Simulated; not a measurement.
Task: The mean radii <r> (bohr) of the occupied orbitals of an atom or ion are listed with their occupations. Method: Dirac Kohn-Sham, BLYP, spin-unpolarised, spherical densities, finite nucleus; Fermi nuclear charge, rms radius of each element as measured or else 0.836 A^(1/3) + 0.57 fm; computed with a radial shooting solver on a logarithmic mesh with Libxc functionals.

| orbital | occ. | <r> |
|---|---|---|
| 1s1/2 | 2 | 0.01220 |
| 2s1/2 | 2 | 0.05032 |
| 2p1/2 | 2 | 0.04024 |
| 2p3/2 | 4 | 0.05148 |
| 3s1/2 | 2 | 0.1315 |
| 3p1/2 | 2 | 0.1229 |
| 3p3/2 | 4 | 0.1430 |
| 3d3/2 | 4 | 0.1227 |
| 3d5/2 | 6 | 0.1285 |
| 4s1/2 | 2 | 0.2839 |
| 4p1/2 | 2 | 0.2808 |
| 4p3/2 | 4 | 0.3193 |
| 4d3/2 | 4 | 0.3133 |
| 4d5/2 | 6 | 0.3243 |
| 4f5/2 | 6 | 0.3076 |
| 4f7/2 | 8 | 0.3129 |
| 5s1/2 | 2 | 0.5785 |
| 5p1/2 | 2 | 0.5962 |
| 5p3/2 | 4 | 0.6773 |
| 5d3/2 | 4 | 0.7425 |
| 5d5/2 | 6 | 0.7705 |
| 6s1/2 | 2 | 1.281 |
| 6p1/2 | 2 | 1.433 |
| 6p3/2 | 4 | 1.722 |
| 5f5/2 | 4.71429 | 1.139 |
| 5f7/2 | 6.28571 | 1.190 |
| 6d3/2 | 0.4 | 3.033 |
| 6d5/2 | 0.6 | 3.266 |

Name the element and its charge. Open shells, if any, are shared by 2j + 1.

Result: Z = 99, einsteinium, charge +1: Es+ in [Rn] 5f11 6d1. The 1s radius gives Z: for a bare nucleus <r> = (2 gamma + 1)/(2Z) with gamma = sqrt(1 - (Z/c)^2), 0.01203 bohr for Z = 99, and screening makes it slightly larger (0.01220 here). The occupations add up to 98, and the charge is Z minus that.

Cost: the run behind this took 0.21 s of wall time on one thread (processor not recorded).
